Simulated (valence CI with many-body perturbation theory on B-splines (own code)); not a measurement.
**Mt94+: E2, M1 decay**

Computed by configuration interaction combined with many-body perturbation theory (CI+MBPT): five valence electrons over a frozen Dirac-Fock core [Ne], a basis of 9 s, 9 p, 8 d, 6 f, 3 g, 1 h functions for each j, with the one-electron correlation potential Σ1, the two-electron term Σ2, the three-electron term Σ3, Breit, model QED; selected CI, second order for the rest (own B-spline code, finite nucleus).

The last digits are not significant, and no measured levels were compared; by estimate large intervals hold to a few tenths of a per cent, small ones and those within an open d or f shell to about a per cent. Among the levels kept, up to 620 cm⁻¹ of a level comes from second order outside the variational space, and about a tenth of that is noise between levels of different J, which matters for small intervals.

Lines 1 to 25 of 25 in falling wavelength, among levels below 3956.4 eV, chosen from the decays that carry over 1 % of a level's rate. Wavelengths and rates use the calculated energies. Electric multipoles are in the length gauge, E1 and E2 with the static RPA response of the core. S is in atomic units (e²a₀⁴ for E2 and M2, e²a₀⁶ for E3), for M1 in squared Bohr magnetons. Weak lines are less certain than strong ones. Lines between different terms over intervals too small for the method are left out, as are lines whose strength nearly cancels.

Levels are named by their leading jj configuration (3d3/2^4 stands for four electrons in 3d with j = 3/2), which in mixed levels can hold well under half, so a name can repeat and another be missing. Letters in brackets count levels of one name in rising energy.

```
λ vac (nm)                               Upper                           Lower  Type   A (s⁻¹)  S (a.u.)
     2.567      (3s^2 3p1/2 3p3/2 3d5/2) J=9/2  (3s^2 3p1/2 3p3/2 3d3/2) J=7/2    M1  6.26e+08  3.93e+00
    0.4958  (3s^2 3p1/2 3p3/2 3d5/2) J=7/2 [a]      (3s^2 3p1/2^2 3d5/2) J=5/2    M1  7.61e+10  2.75e+00
    0.4958  (3s^2 3p1/2 3p3/2 3d5/2) J=7/2 [a]      (3s^2 3p1/2^2 3d5/2) J=5/2    E2  1.28e+09  2.73e-05
    0.4922      (3s^2 3p1/2 3p3/2 3d5/2) J=9/2      (3s^2 3p1/2^2 3d5/2) J=5/2    E2  9.68e+09  2.50e-04
    0.4915  (3s^2 3p1/2 3p3/2 3d3/2) J=5/2 [a]      (3s^2 3p1/2^2 3d3/2) J=3/2    M1  4.29e+10  1.13e+00
    0.4915  (3s^2 3p1/2 3p3/2 3d3/2) J=5/2 [a]      (3s^2 3p1/2^2 3d3/2) J=3/2    E2  4.67e+09  7.17e-05
    0.4913  (3s^2 3p1/2 3p3/2 3d5/2) J=3/2 [a]      (3s^2 3p1/2^2 3d5/2) J=5/2    M1  4.52e+10  7.95e-01
    0.4902  (3s^2 3p1/2 3p3/2 3d5/2) J=5/2 [a]      (3s^2 3p1/2^2 3d5/2) J=5/2    M1  4.81e+10  1.26e+00
    0.4897          (3s^2 3p1/2 3p3/2^2) J=3/2      (3s^2 3p1/2^2 3p3/2) J=3/2    M1  1.30e+11  2.27e+00
    0.4897          (3s^2 3p1/2 3p3/2^2) J=3/2      (3s^2 3p1/2^2 3p3/2) J=3/2    E2  5.17e+09  5.21e-05
    0.4893  (3s^2 3p1/2 3p3/2 3d3/2) J=1/2 [b]      (3s^2 3p1/2^2 3d3/2) J=3/2    M1  5.08e+10  4.42e-01
    0.4881      (3s^2 3p1/2 3p3/2 3d3/2) J=7/2      (3s^2 3p1/2^2 3d3/2) J=3/2    E2  1.09e+10  2.15e-04
    0.4867          (3s^2 3p1/2 3p3/2^2) J=5/2      (3s^2 3p1/2^2 3p3/2) J=3/2    M1  2.18e+10  5.58e-01
    0.4867          (3s^2 3p1/2 3p3/2^2) J=5/2      (3s^2 3p1/2^2 3p3/2) J=3/2    E2  1.83e+10  2.68e-04
    0.4816          (3s^2 3p1/2 3p3/2^2) J=1/2      (3s^2 3p1/2^2 3p3/2) J=3/2    M1  6.73e+10  5.58e-01
    0.4816          (3s^2 3p1/2 3p3/2^2) J=1/2      (3s^2 3p1/2^2 3p3/2) J=3/2    E2  1.36e+10  6.30e-05
    0.4814  (3s^2 3p1/2 3p3/2 3d5/2) J=3/2 [b]      (3s^2 3p1/2^2 3d5/2) J=5/2    M1  4.23e+10  7.01e-01
    0.3828  (3s 3p1/2^2 3p3/2 3d3/2) J=5/2 [a]      (3s^2 3p1/2^2 3p3/2) J=3/2    E2  1.68e+10  7.39e-05
    0.3814          (3s 3p1/2^2 3d3/2^2) J=3/2      (3s^2 3p1/2^2 3d3/2) J=3/2    E2  1.47e+10  4.24e-05
    0.3806      (3s 3p1/2^2 3p3/2 3d3/2) J=7/2      (3s^2 3p1/2^2 3p3/2) J=3/2    E2  2.72e+10  1.55e-04
    0.3794          (3s 3p1/2^2 3d3/2^2) J=5/2      (3s^2 3p1/2^2 3d3/2) J=3/2    E2  5.53e+10  2.33e-04
    0.3751          (3s 3p1/2^2 3d3/2^2) J=1/2      (3s^2 3p1/2^2 3d3/2) J=3/2    E2  4.10e+10  5.44e-05
    0.3299  (3s 3p1/2^2 3p3/2 3d5/2) J=7/2 [a]      (3s^2 3p1/2^2 3p3/2) J=3/2    E2  5.36e+10  1.50e-04
    0.3292  (3s 3p1/2^2 3p3/2 3d5/2) J=3/2 [a]      (3s^2 3p1/2^2 3p3/2) J=3/2    E2  1.04e+11  1.43e-04
    0.3261      (3s 3p1/2^2 3p3/2 3d5/2) J=1/2      (3s^2 3p1/2^2 3p3/2) J=3/2    E2  8.69e+10  5.73e-05
```

Timing: the run behind this needed 2.6 min on one thread of Arm Neoverse V2. The host was shared, so the time is rough.
